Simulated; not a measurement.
The numbers below are computed, except where a source is named.
Ra XXX, 59 electrons, occupied as [Kr] 4d10 4f12 7f1 (not the ground configuration). Code: a radial shooting solver on a logarithmic mesh with Libxc functionals. Model: Dirac Kohn-Sham, BLYP, spin-unpolarised, spherical densities, finite nucleus; open shells are shared between the two j in proportion to 2j + 1; Fermi nuclear charge, rms radius 5.7211 fm.

Normalised radial functions P(r) = r R(r) (large component), r in bohr:

| r | 4p3/2 | 4d5/2 |
|---|---|---|
| 0.001188 | 0.0073 | 0.0000 |
| 0.001373 | 0.0096 | 0.0001 |
| 0.001585 | 0.0124 | 0.0001 |
| 0.001845 | 0.0164 | 0.0002 |
| 0.002131 | 0.0213 | 0.0002 |
| 0.002461 | 0.0275 | 0.0004 |
| 0.002842 | 0.0355 | 0.0005 |
| 0.003309 | 0.0464 | 0.0008 |
| 0.003821 | 0.0595 | 0.0013 |
| 0.004413 | 0.0761 | 0.0019 |
| 0.005138 | 0.0982 | 0.0029 |
| 0.005934 | 0.1244 | 0.0043 |
| 0.006853 | 0.1566 | 0.0064 |
| 0.007978 | 0.1983 | 0.0097 |
| 0.009213 | 0.2459 | 0.0142 |
| 0.01064 | 0.3022 | 0.0208 |
| 0.01239 | 0.3711 | 0.0310 |
| 0.01431 | 0.4449 | 0.0447 |
| 0.01652 | 0.5250 | 0.0640 |
| 0.01923 | 0.6125 | 0.0926 |
| 0.02221 | 0.6923 | 0.1298 |
| 0.02565 | 0.7604 | 0.1796 |
| 0.02986 | 0.8071 | 0.2491 |
| 0.03449 | 0.8128 | 0.3335 |
| 0.03983 | 0.7655 | 0.4375 |
| 0.04637 | 0.6422 | 0.5680 |
| 0.05355 | 0.4458 | 0.7068 |
| 0.06185 | 0.1723 | 0.8507 |
| 0.07142 | -0.1626 | 0.9838 |
| 0.08315 | -0.5438 | 1.0867 |
| 0.09603 | -0.8729 | 1.1180 |
| 0.1109 | -1.0988 | 1.0527 |
| 0.1291 | -1.1464 | 0.8497 |
| 0.1491 | -0.9570 | 0.5181 |
| 0.1722 | -0.5313 | 0.0643 |
| 0.2005 | 0.1164 | -0.4984 |
| 0.2315 | 0.8023 | -1.0350 |
| 0.2674 | 1.4130 | -1.4859 |
| 0.3113 | 1.8306 | -1.7816 |
| 0.3595 | 1.9340 | -1.8434 |
| 0.4151 | 1.7637 | -1.6978 |
| 0.4833 | 1.3809 | -1.3777 |
| 0.5582 | 0.9516 | -1.0026 |
| 0.6446 | 0.5668 | -0.6429 |
| 0.7504 | 0.2756 | -0.3449 |
| 0.8667 | 0.1158 | -0.1624 |
| 1.001 | 0.0396 | -0.0636 |
| 1.165 | 0.0099 | -0.0187 |
| 1.346 | 0.0020 | -0.0046 |
| 1.554 | 0.0003 | -0.0009 |
| 1.795 | 0.0000 | -0.0001 |
| 2.089 | 0.0000 | 0.0000 |
| 2.413 | 0.0000 | 0.0000 |
| 2.787 | 0.0000 | 0.0000 |
| 3.244 | 0.0000 | 0.0000 |
| 3.747 | 0.0000 | 0.0000 |
| 4.327 | 0.0000 | 0.0000 |
| 5.037 | 0.0000 | 0.0000 |
| 5.818 | 0.0000 | 0.0000 |

4p3/2: eigenvalue -1665.5 eV, 2 radial nodes at r = 0.0668, 0.195 bohr, <r> = 0.370 bohr, 90 % of the charge inside 0.532 bohr. 4d5/2: eigenvalue -1400.0 eV, 1 radial node at r = 0.175 bohr, <r> = 0.375 bohr, 90 % of the charge inside 0.551 bohr.

Time and hardware: the calculation behind this took 0.17 s of wall time on one thread (processor not recorded).
